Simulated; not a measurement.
A set of 12 reactions (group exchange), with CCSD(T)/CBS values in kJ/mol:

```
                                                                                 reaction     ΔE
                                            `C#CC[SiH2]C` + `BCB` → `BCBCC#C` + `C[SiH3]`   -7.2
                                 `CCCBS` + `C=[C](O)[AlH2]` → `CCC[BH][AlH2]` + `C=C(O)S`  172.3
 `C[O][Sn]([OH])([F])[Cl]` + `CCCC(=O)N(C)C` → `C[O][Sn]([F])([Cl])[N](C)C` + `CCCC(=O)O`   31.5
                             `[SiH3][TeH]` + `C[AsH][SiH3]` → `[SiH3]C[AsH][SiH3]` + H₂Te   59.1
                    `C[SiH](N)[GaH2]` + `[NH2][GeH3]` → `C[SiH](N)[GeH2][NH2]` + `[GaH3]`   -4.0
                                `[SiH3][SiH2]CS` + `C=CNCF` → `FCN[SiH2][SiH3]` + `C=CCS`  -52.7
                                          `[SeH][InH2]` + `CC#N` → `N#CC[SeH]` + `[InH3]`  195.7
`[SiH3][SnH]([Cl])[Cl]` + `C[O][GeH2][CH3]` → `C[O][GeH]([CH3])[SiH3]` + `[Cl][SnH2][Cl]`   25.7
                `[AlH2][NH][Si]1(Cl)CO1` + `CC(C)C` → `C[Si]1(Cl)CO1` + `CC(C)[NH][AlH2]`   94.3
              `[CH3][GaH][GeH2][C]#N` + `C=NC#N` → `C=[N][GaH][CH3]` + `N#[C][GeH2][C]#N`  -35.7
                                       `O=C[S][GaH2]` + `COCO` → `O=CCOCO` + `[SH][GaH2]`    4.1
                                          `CS[SiH2]BO` + `CCC=O` → `O=C[SiH2]BO` + `CCSC`   84.2
```

Calculated with an electronic-structure code (gas phase, PBE0-D4/def2-TZVP geometries, no zero-point term in ΔE). CBS: MP2 limit from def2 TZ/QZ plus the TZ coupled-cluster correction, frozen cores. This one scheme is used for every species. Functionals use def2-TZVPP. B3LYP here is the variant with VWN-RPA as its local correlation; programs differ in this. Elements past krypton have def2 core potentials. For As, Ga, Ge, In, Se, Sn, Te outer-core shells are correlated without core-valence functions, which leaves a few kJ/mol of doubt a bond. Scalar relativity is left out up to krypton. Each species was taken in one conformer, which may not be the lowest.

(1) Give the mean, mean absolute and largest difference (level minus CCSD(T)/CBS, kJ/mol) for: r2SCAN-D4, ωB97X-V, B2PLYP, PBE, PBE0, B3LYP, MP2/def2-TZVPP, CCSD/def2-TZVPP, CCSD(T)/def2-TZVPP, HF/def2-QZVPP, MP2/def2-QZVPP, SCS-MP2/def2-QZVPP, HF/CBS(def2), MP2/CBS(def2). (An estimate is asked.)

The largest T1 diagnostic in the set is 0.017, for `O=C[SiH2]BO` (customary mark 0.02).

CCSD(T)/CBS is a level of theory with its own doubt, and the functionals carry their triple-zeta basis error, so these figures describe this set and don't rank the functionals.

Answers

(1) Computed: 
```csv
level,mean,mean absolute,largest
r2SCAN-D4,0.8,7.7,-28.2
ωB97X-V,-1.5,4.0,-9.3
B2PLYP,1.5,2.7,5.7
PBE,0.0,12.4,-36.9
PBE0,1.3,8.8,27.5
B3LYP,2.9,5.2,16.7
MP2/def2-TZVPP,-0.8,3.7,-8.3
CCSD/def2-TZVPP,-1.6,4.5,13.2
CCSD(T)/def2-TZVPP,-2.8,2.9,-9.6
HF/def2-QZVPP,7.2,12.8,78.1
MP2/def2-QZVPP,0.8,3.6,7.6
SCS-MP2/def2-QZVPP,0.4,3.8,12.2
HF/CBS(def2),7.2,12.8,78.1
MP2/CBS(def2),1.9,4.2,7.4
```

Wall times of runs on species here (3 to 21 atoms): PBE0-D4/def2-TZVPP single point (48 runs), 0.25 to 13 s each on 2 to 4 threads, plus one NVIDIA H100 GPU for 6 of the runs; r2SCAN-D4/def2-TZVPP single point (48 runs), 0.6 to 18 s each on 2 to 4 threads, plus one NVIDIA H100 GPU for 6 of the runs; MP2/def2-QZVPP single point (41 runs), 4.7 to 48 s each on 2 to 4 threads, plus one NVIDIA H100 GPU for 7 of the runs; PBE0-D4/def2-TZVP relaxation (48 runs), 1.4 s to 2 min each on 2 to 4 threads, plus one NVIDIA H100 GPU for 7 of the runs; CCSD(T)/def2-TZVPP single point (48 runs), 0.75 s to 17 min each on 2 to 4 threads, plus one NVIDIA H100 GPU for 8 of the runs; PBE0-D4/def2-TZVP vibrational analysis (29 runs), 1.5 s to 4.6 min each on 2 to 4 threads, plus one NVIDIA H100 GPU for one of the runs. They ran on various AMD EPYC, Arm Neoverse and Intel Xeon processors (where recorded). Some hosts and some GPUs were shared, so the times are rough. The program was a development build.
